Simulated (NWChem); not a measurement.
|  | SMILES | formula | geometry optimised at |
|---|---|---|---|
| A | [Si]=S | SiS, singlet | PBE0-D3(BJ)/def2-TZVP |
| B | IB(I)I | BI3 | PBE0/def2-SVP |
| C | [Cl][Ta]([Cl])(=[O])[Cl] | TaOCl3 | PBE-D3(BJ)/def2-SVP |
| D | [O]=[W]([F])([F])([F])[F] | WOF4 | PBE0/def2-SVP |

Q: Rank by dipole moment, lowest first, as NWChem gives it at B3LYP/def2-SVP; def2 core potentials past Kr.

A: B (0.00 D), D (0.61 D), A (1.45 D), C (1.71 D)
